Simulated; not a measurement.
Values are calculated unless marked as measured or tabulated.
Ionisation ladder of rhenium, from Re22+ to Re43+. Each ion is in the ground configuration listed by NIST, and IE = E(next ion) - E(this ion). Code: a radial shooting solver on a logarithmic mesh with Libxc functionals. Model: Dirac Kohn-Sham, relativistic LDA (MacDonald-Vosko exchange, VWN5 correlation), spin-unpolarised, spherical densities, finite nucleus; open shells fill j = l - 1/2 first; Fermi nuclear charge, rms radius 5.3698 fm.

species      configuration  E (hartree)  IE, Delta-SCF (eV)  -e(HOMO) (eV)   HOMO  <r> HOMO (bohr)  IE, NIST (eV)    kind  error (eV)
Re22+        [Kr] 4d10 4f7  -16473.2237              640.44         617.60  4f7/2            0.470            670  theory       -29.6
Re23+        [Kr] 4d10 4f6  -16449.6879              690.80         667.23  4f5/2            0.459            720  theory       -29.2
Re24+        [Kr] 4d10 4f5  -16424.3014              738.73         714.57  4f5/2            0.451            760  theory       -21.3
Re25+        [Kr] 4d10 4f4  -16397.1537              787.81         763.07  4f5/2            0.444            810  theory       -22.2
Re26+        [Kr] 4d10 4f3  -16368.2024              838.02         812.73  4f5/2            0.437            860  theory       -22.0
Re27+        [Kr] 4d10 4f2  -16337.4056              889.36         863.50  4f5/2            0.431            910  theory       -20.6
Re28+        [Kr] 4d10 4f1  -16304.7223              941.80         915.40  4f5/2            0.425            953  theory       -11.2
Re29+            [Kr] 4d10  -16270.1119              1194.0         1168.7  4d5/2            0.442           1194  theory        0.0
Re30+             [Kr] 4d9  -16226.2322              1245.2         1219.5  4d5/2            0.438           1242  theory        +3.2
Re31+             [Kr] 4d8  -16180.4726              1296.9         1271.0  4d5/2            0.435           1294  theory        +2.9
Re32+             [Kr] 4d7  -16132.8107              1349.3         1323.0  4d5/2            0.431           1349  theory        +0.3
Re33+             [Kr] 4d6  -16083.2242              1402.3         1375.7  4d5/2            0.428           1402  theory        +0.3
Re34+             [Kr] 4d5  -16031.6910              1455.8         1429.0  4d5/2            0.424           1454  theory        +1.8
Re35+             [Kr] 4d4  -15978.1896              1530.6         1503.0  4d3/2            0.415           1530  theory        +0.6
Re36+             [Kr] 4d3  -15921.9412              1586.1         1558.2  4d3/2            0.411           1583  theory        +3.1
Re37+             [Kr] 4d2  -15863.6533              1642.2         1614.0  4d3/2            0.408           1641  theory        +1.2
Re38+             [Kr] 4d1  -15803.3048              1698.8         1670.4  4d3/2            0.405           1696  theory        +2.8
Re39+                 [Kr]  -15740.8752              1913.1         1885.3  4p3/2            0.414           1912  theory        +1.1
Re40+    [Ar] 3d10 4s2 4p5  -15670.5701              1968.9         1941.0  4p3/2            0.412           1966  theory        +2.9
Re41+    [Ar] 3d10 4s2 4p4  -15598.2133              2025.0         1996.9  4p3/2            0.409           2025  theory        0.0
Re42+    [Ar] 3d10 4s2 4p3  -15523.7942              2081.4         2053.2  4p3/2            0.407           2080  theory        +1.4
Re43+    [Ar] 3d10 4s2 4p2  -15447.3045              2245.9         2216.1  4p1/2            0.385           2240  theory        +5.9

Reference values: NIST Atomic Spectra Database (exp. = measured, semi-emp. = semi-empirical, theory = theoretical value adopted there). The ionisation energy per charge of the ion left behind rises most, in proportion, at Re29+ ([Kr] 4d10), from 32.476 to 39.801 eV. Spin polarisation and multiplet splitting are left out, so open shells lie too high by an amount that depends on their filling.

Beside tabulated values, note that spin-unpolarised runs miss the spin-polarisation part of the exchange energy of open shells.

Run times: 23 timed runs behind this took 0.09 to 0.13 s of wall time each (median 0.11 s), on one thread (processor not recorded).
